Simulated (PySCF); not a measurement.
**Vertical ionisation from total energies**

System: HNaO (SMILES [OH][Na]), singlet, geometry from GFN2-xTB (such geometries of metal compounds can be far from the true shape). Level: B3LYP/6-311G** run with PySCF. Sums are taken with unrounded values, so a last digit can differ.

Total energies at one geometry, open shells unrestricted:

| state | E (Eh) |
|---|---|
| charge +0, multiplicity 1 | -238.14693 |
| charge +1, multiplicity 2 | -237.84874 |
| charge +0, multiplicity 3 | -238.01714 |

The neutral's highest filled level lies at -4.85 eV.

Question: Work out the vertical ionisation energy, the singlet-triplet gap and compare with the orbital energy.

Answer: IP = E(+1) - E(0) = 0.29820 Eh × 27.2114 eV/Eh = 8.11 eV. The triplet lies 0.12979 Eh = 3.53 eV above the singlet. The orbital estimate -ε(HOMO) = 4.85 eV lies 3.27 eV below this method's own energy difference; for the exact functional the two agree, and approximate functionals with little or no exact exchange put the level too high. All are values of this method in this basis, for the states on which the SCF converged; none is measured.
